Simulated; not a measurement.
Reactions of C₂H₆ClIn (`[CH3][InH][CH2]Cl`).

Program: an electronic-structure code. Geometries: PBE0-D4/def2-TZVP. ΔE: electronic, gas phase. CCSD(T)/CBS adds triple-zeta CCSD(T) − MP2 to the extrapolated MP2 energy (def2 sets, frozen cores). This one scheme is used for every species. Functionals use def2-TZVPP. Elements past krypton have def2 core potentials. For In outer-core shells are correlated without core-valence functions, which leaves a few kJ/mol of doubt a bond. Each species was taken in one conformer, which may not be the lowest.

| reaction | ωB97M-V (kcal/mol) | MP2/CBS(def2) (kcal/mol) | PBE0-D4 (kcal/mol) | HF/CBS(def2) (kcal/mol) |
| --- | --- | --- | --- | --- |
| `[CH3][InH][CH2]Cl` + `C#N` → `[CH3][InH][C]#N` + `CCl` | -19.2 | -17.4 | -18.8 | -24.7 |
| `[CH3][InH][CH2]Cl` + `NC=O` → `NC(=O)CCl` + `[CH3][InH2]` | -1.9 | 1.7 | -2.4 | -2.8 |
| `[CH3][InH][CH2]Cl` + H₂S → `[CH3][InH][SH]` + `CCl` | -29.9 | -30.2 | -31.2 | -34.0 |
| `[CH3][InH][CH2]Cl` + H–F → `[CH3][InH][CH2]F` + HCl | 9.0 | 15.3 | 9.8 | 6.6 |
| `[CH3][InH][CH2]Cl` + `CCO` → `CC[O][InH][CH3]` + `CCl` | -14.6 | -15.5 | -14.3 | -15.9 |
| `[CH3][InH][CH2]Cl` + `C=CF` → `C=[C](F)[InH][CH3]` + `CCl` | -2.5 | -1.3 | -2.3 | -3.3 |

Q: Give the CCSD(T)/CBS values in the same order. (Best estimate.)

A: Computed: -17.8, 0.7, -29.6, 12.5, -15.4, -1.6 kcal/mol.

Largest T1 diagnostic: 0.016, for `NC=O`.

Wall times of runs on species here: PBE0-D4/def2-TZVP vibrational analysis (14 runs), 1.2 s to 3.4 min each. They ran on 2 to 4 threads of various AMD EPYC and Arm Neoverse processors (where recorded), plus one NVIDIA H100 GPU for one of the runs. Some shared hosts and GPUs; development build.
